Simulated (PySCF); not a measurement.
A series of octahedral complexes of Different ions with NCS ligands

All values are computed with PySCF: state-averaged CASSCF of the d shell with SC-NEVPT2, spin-free X2C, triple-zeta basis on the metal and double-zeta on the ligands, mean-field spin-orbit coupling; DFT geometries.

```json
{"complex": "[Co(NCS)6]4-", "point group": "C2", "M–L / Å": "2.11–2.14", "L–M–L / ° (cis)": "90", "solvent": "water"}
{"complex": "[Cr(NCS)6]3-", "point group": "C1", "M–L / Å": "1.99", "L–M–L / ° (cis)": "90", "solvent": "water"}
{"complex": "[Ni(NCS)6]4-", "point group": "C1", "M–L / Å": "2.06–2.10", "L–M–L / ° (cis)": "89–91", "solvent": "water"}
{"complex": "[Mn(NCS)6]4-", "point group": "C2", "M–L / Å": "2.23", "L–M–L / ° (cis)": "90", "solvent": "water"}
{"complex": "[Fe(NCS)6]4-", "point group": "C1", "M–L / Å": "2.16–2.18", "L–M–L / ° (cis)": "90", "solvent": "water"}
{"complex": "[Mo(NCS)6]3-", "point group": "C1", "M–L / Å": "2.09", "L–M–L / ° (cis)": "90", "solvent": "water"}
{"complex": "[Ru(NCS)6]3-", "point group": "C1", "M–L / Å": "1.99–2.02", "L–M–L / ° (cis)": "90", "solvent": "water"}
{"complex": "[Fe(NCS)6]3-", "point group": "C1", "M–L / Å": "2.08", "L–M–L / ° (cis)": "90", "solvent": "water"}
```

For [Mo(NCS)6]3-, [Ru(NCS)6]3- the d shell alone is too small an active space: their values show what this model gives and aren't sound predictions.

Question: Rank by the spin-orbit constant ζ, lowest first.
A. [Cr(NCS)6]3-
B. [Mn(NCS)6]4-
C. [Ru(NCS)6]3-
D. [Mo(NCS)6]3-
E. [Co(NCS)6]4-
F. [Fe(NCS)6]4-
G. [Fe(NCS)6]3-
H. [Ni(NCS)6]4-

Answer: A (256 cm⁻¹), B (311 cm⁻¹), F (405 cm⁻¹), G (440 cm⁻¹), E (517 cm⁻¹), H (650 cm⁻¹), D (690 cm⁻¹), C (1015 cm⁻¹).

Question: What are the ground states and moments?

Answer: 
| complex | shell | ground state (NEVPT2) | total orbital splitting (CASSCF fit) / cm⁻¹ | μeff(300 K) / μB |
| --- | --- | --- | --- | --- |
| [Co(NCS)6]4- | d7 | 4B (from 4T1g) | 8224 | 5.28 |
| [Cr(NCS)6]3- | d3 | 4A2g-like | 17956 | 3.85 |
| [Ni(NCS)6]4- | d8 | 3A2g-like | 7994 | 3.21 |
| [Mn(NCS)6]4- | d5 | 6A (from 6A1g) | 7801 | 5.92 |
| [Fe(NCS)6]4- | d6 | 5T2g-like | 8046 | 5.68 |
| [Mo(NCS)6]3- | d3 | 4A2g-like | 33351 | 3.81 |
| [Ru(NCS)6]3- | d5 | 2T2g-like | 34520 | 2.18 |
| [Fe(NCS)6]3- | d5 | 6A1g-like | 11358 | 5.92 |

In [Co(NCS)6]4-, [Fe(NCS)6]4- the next state lies within 300 cm⁻¹ of the lowest, inside the method's error, so which of them is lowest is undecided.

In [Co(NCS)6]4-, [Cr(NCS)6]3-, [Ni(NCS)6]4-, [Mn(NCS)6]4-, [Fe(NCS)6]4-, [Mo(NCS)6]3-, [Ru(NCS)6]3-, [Fe(NCS)6]3- the symmetry is lower than cubic, so the total splitting isn't 10Dq alone: it holds the effect of the lower symmetry too.

Cost: 8 timed runs behind this (inputs of 19 atoms) took 2.4 to 3.6 min of wall time each (median 2.7 min), on one thread of various Arm Neoverse and Intel Xeon processors. The hosts were shared with other jobs.
